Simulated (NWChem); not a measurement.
Molecule: C$_{2}$H$_{10}$BN; SMILES of its parts B.CNC

```xyz
14

B      0.1063    -1.5667     0.0000
H     -0.3732    -2.0465    -1.0213
H      1.3335    -1.5667     0.0000
H     -0.3732    -2.0465     1.0213
C      0.1031     0.6958    -1.2171
N     -0.3356     0.0038     0.0000
C      0.1031     0.6958     1.2171
H     -0.2364     1.7438    -1.2287
H      1.2000     0.6626    -1.2575
H     -0.2882     0.1610    -2.0908
H     -1.3570    -0.0180     0.0000
H     -0.2364     1.7438     1.2287
H      1.2000     0.6626     1.2575
H     -0.2882     0.1610     2.0908
```
Atoms are numbered in this order, from 1.

All runs: NWChem. Coordinates come from a PBE0/def2-SVP optimisation.

Problem. Among these, which level gives the highest value of “dipole (D)”?
(A) CAM-B3LYP/def2-TZVP
(B) CAM-B3LYP/STO-3G
(C) CAM-B3LYP/def2-SVPD
(D) CAM-B3LYP/def2-SVP

Solution. B, CAM-B3LYP/STO-3G. Values: CAM-B3LYP/def2-SVPD 5.21; CAM-B3LYP/def2-TZVP 5.24; CAM-B3LYP/def2-SVP 5.40; CAM-B3LYP/STO-3G 5.77
